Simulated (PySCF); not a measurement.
Isomers C5H6O2:

A. SMILES O(C(C=C=C)=O)C
B. SMILES C=C[C@H]1OCC1=O
C. SMILES C(C(OC=C)=O)=C

Spectrum 1. ¹H NMR (300 MHz, computed): δ 6.10 (m, 1H), 6.09 (m, 1H), 6.04 (m, 1H), 5.73 (m, 1H), 5.53 (m, 1H), 5.46 (m, 1H). ¹³C{¹H} NMR (computed): δ 209.3 (C), 138.7 (CH), 121.3 (CH2), 108.2 (CH), 91.3 (CH2).

Spectrum 2. ¹H NMR (300 MHz, computed): δ 8.01 (m, 1H), 7.10 (m, 1H), 6.36 (m, 1H), 6.34 (m, 1H), 5.17 (m, 1H), 4.91 (m, 1H). ¹³C{¹H} NMR (computed): δ 168.2 (C), 149.4 (CH), 143.1 (CH2), 135.8 (CH), 102.4 (CH2).

Spectrum 3. ¹H NMR (300 MHz, computed): δ 5.73 (m, 1H), 5.39 (m, 2H), 3.93 (s, 3H). ¹³C{¹H} NMR (computed): δ 230.3 (C), 172.5 (C), 91.9 (CH), 83.0 (CH2), 53.5 (CH3).

- geometry from GFN2-xTB
- shieldings: GIAO PBE0/pcSseg-1
- code: PySCF 2.14.0 with density-fitted response routines
- isolated molecule, no relativistic terms, averaged over atoms made equivalent by symmetry, fast rotation or ring inversion, single conformer

Chemical shifts δ = σref − σ; ¹H, ¹³C vs TMS, all at this level. Where no couplings were computed, multiplicities follow the n + 1 count of equivalent neighbours, and m marks all less simple cases (inequivalent or close neighbours, rings, F or P nearby). Shifts are as computed. Against solution values, carbons near 30 ppm lie about +3 ppm off and those near 130 ppm about +5 ppm (rms about the fit 2.1 ppm; single classes can miss by 10 ppm). Of 1328 compounds with measured shifts, 309 miss one by over three times the rms of a fit or turn the order of signals round; such compounds aren't used in these exercises. Signals without a measured value on file couldn't be tested in this way; 1H shifts scatter by 0.2 ppm about their fit, and single ones miss by 0.5 ppm.

Question: Match each spectrum to its structure.

Answer: 1–B, 2–C, 3–A.

- Spectrum 1 (B): 5 ¹³C signals; δC 209.3 is a ketone carbonyl carbon; δC 138.7 is an alkene CH.
- Spectrum 2 (C): 5 ¹³C signals; δC 168.2 is an ester carbonyl carbon; δC 149.4 is an alkene carbon bearing oxygen.
- Spectrum 3 (A): 5 ¹³C signals; δC 230.3 is a central carbon of an allene; δC 172.5 is an ester carbonyl carbon.

Timing: 3 timed runs behind this (PBE0/pcSseg-1 NMR shielding; inputs of 13 atoms) took 12 to 16 s of wall time each, on one thread of Arm Neoverse V2. The hosts were shared with other jobs.
